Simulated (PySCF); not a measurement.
# Two-component Hartree-Fock for Md²⁺ (mendelevium, charge +2)

Start: [Rn] 5f13; 5f5/2 filled at m_j = -3/2, -1/2, +1/2, +3/2, +5/2; 5f7/2 filled at m_j = -7/2, -5/2, -3/2, -1/2, +1/2, +3/2, +5/2, +7/2. Calculated with PySCF 2.14 in dyall-v2z (26s23p17d12f2g, 282 functions): generalised Hartree-Fock with the X2C-1e Hamiltonian and a Gaussian nucleus; one run each with spin-orbit coupling (SO) screened by Boettger's factors, then bare. This is a chosen level, not necessarily the ground level.

```tsv
spinor shell	electrons	ε, screened SO (eV)	ε, bare SO (eV)	weight of nominal j (bare SO)	rms radius, bare SO (bohr)
1s1/2	2	-146411.6	-146403.7	1.000	0.0131
2s1/2	2	-28590.2	-28587.5	1.000	0.0534
2p1/2	2	-27642.9	-27777.7	1.000	0.0441
2p3/2	4	-21493.0	-21464.1	1.000	0.0552
3s1/2	2	-7530.2	-7529.4	1.000	0.137
3p1/2	2	-7096.2	-7127.3	1.000	0.129
3p3/2	4	-5630.5	-5623.4	1.000	0.150
3d3/2	4	-4967.2	-4986.9	1.000	0.130
3d5/2	6	-4686.0	-4673.9	1.000	0.136
4s1/2	2	-2077.1	-2076.9	1.000	0.292
4p1/2	2	-1874.1	-1882.6	1.000	0.289
4p3/2	4	-1469.5	-1467.6	1.000	0.330
4d3/2	4	-1152.3	-1157.4	1.000	0.324
4d5/2	6	-1079.2	-1076.1	1.000	0.337
4f5/2	6	-658.82	-663.29	1.000	0.318
4f7/2	8	-639.02	-635.74	1.000	0.325
5s1/2	2	-506.56	-506.55	1.000	0.593
5p1/2	2	-420.04	-422.39	1.000	0.611
5p3/2	4	-315.89	-315.40	1.000	0.697
5d3/2	4	-187.19	-188.45	0.999	0.764
5d5/2	6	-172.23	-171.56	1.000	0.798
6s1/2	2	-88.135	-88.170	1.000	1.33
6p1/2	2	-59.812	-60.220	0.999	1.46
6p3/2	4	-42.615	-42.574	0.999	1.76
5f5/2	5	-29.100	-29.739	0.993	1.14
5f7/2	8	-26.866	-26.489	0.996	1.20
```

```json
{"quantity": "E (hartree)", "screened SO": "-35767.45655", "bare SO": "-35776.14866"}
{"quantity": "M_J", "screened SO": "5/2", "bare SO": "5/2"}
{"quantity": "⟨J²⟩", "screened SO": "8.762", "bare SO": "8.760"}
{"quantity": "⟨L²⟩", "screened SO": "12.695", "bare SO": "12.745"}
{"quantity": "⟨S²⟩", "screened SO": "1.436", "bare SO": "1.486"}
```

Each row is a mean over spinors that exchange with the open shell spreads, by up to 6.690 eV (5d3/2).

Breit and QED terms are absent; they matter most for the inner s and p1/2 levels.

Densities and radii are taken from the X2C orbitals without a picture-change correction, which distorts them close to the nucleus.

Run times: of two timed runs behind this, the shorter took 34 s of wall time and the longer 38 s, on 8 threads of AMD EPYC 9R45. The hosts were shared with other jobs, which can slow a run. Work shared with other runs, such as the integrals, isn't counted.
